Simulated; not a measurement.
Reactions of C$_{2}$H$_{5}$NOSi (`[SiH3]C1=NCO1`).

Isolated molecules relaxed with PBE0-D4/def2-TZVP; ΔE leaves out vibrations. CBS: MP2 limit from def2 TZ/QZ plus the TZ coupled-cluster correction, frozen cores. This one scheme is used for every species, atoms too. Functionals use def2-TZVPP. Open shells (•) are unrestricted, without spin–orbit coupling. Spin–orbit coupling would lower the free atoms: a little for C, O, Si. Bonds to Ga, Se are less sure, by a few kJ/mol each and by 10 to 20 or more in all where they break to atoms, as the def2 sets lack core-valence functions. Scalar relativity is left out up to krypton. Each species was taken in one conformer, which may not be the lowest. Close contacts that the SMILES don't draw, and that count in the energies: S···Al 2.54 Å in `[AlH2][O]CS`; S···Al 2.50 Å in `[AlH2][O]CS[SiH3]`.

| reaction | CCSD/CBS(def2) (eV) | ωB97X-V (eV) | ωB97M-V (eV) | CCSD(T)/CBS(def2) (eV) |
| --- | --- | --- | --- | --- |
| `[SiH3]C1=NCO1` + H₂Se → `[SeH]C1=NCO1` + SiH₄ | 0.30 | 0.25 | 0.27 | 0.28 |
| `[SiH3]C1=NCO1` + `[OH][Ga]([OH])[OH]` → `[OH][Ga]([OH])[O][SiH3]` + `C1=NCO1` | -1.11 | -1.07 | -1.07 | -1.07 |
| `[SiH3]C1=NCO1` → 2 C• + 5 H• + N• + O• + Si• | 37.92 | 39.08 | 38.96 | 38.73 |
| `[SiH3]C1=NCO1` → `C1=NCO[SiH2]1` | -2.21 | -2.07 | -2.12 | -2.17 |
| `[SiH3]C1=NCO1` → `CO[SiH2]C#N` | -2.71 | -2.39 | -2.52 | -2.63 |
| `[SiH3]C1=NCO1` + `[SiH3][NH][AlH][Cl]` → `[SiH3][N]([SiH3])[AlH][Cl]` + `C1=NCO1` | -0.64 | -0.61 | -0.63 | -0.63 |
| `[SiH3]C1=NCO1` + `[AlH2][O]CS` → `[AlH2][O]CS[SiH3]` + `C1=NCO1` | -0.63 | -0.62 | -0.63 | -0.64 |
| `[SiH3]C1=NCO1` + `OB(F)F` → `FB(F)O[SiH3]` + `C1=NCO1` | -0.99 | -0.95 | -0.95 | -0.95 |
| `[SiH3]C1=NCO1` → `OC1N=C1[SiH3]` | 0.26 | 0.34 | 0.30 | 0.28 |
| `[SiH3]C1=NCO1` + `N[SiH](N)O` → `N[SiH](N)O[SiH3]` + `C1=NCO1` | -1.17 | -1.14 | -1.13 | -1.14 |

Largest T1 diagnostic: 0.015, for `C1=NCO1`.

Wall-clock times of runs on species here (3 to 13 atoms): PBE0-D4/def2-TZVPP single point (18 runs), 0.45 to 9.5 s each on 2 to 4 threads, plus one NVIDIA H100 GPU for 2 of the runs; PBE0-D4/def2-TZVP vibrational analysis (12 runs), 4.5 s to 3.9 min each on 2 to 4 threads, plus one NVIDIA H100 GPU for one of the runs. They ran on various AMD EPYC, Arm Neoverse and Intel Xeon processors (where recorded). Some hosts and some GPUs were shared with other jobs. The program was a development build.
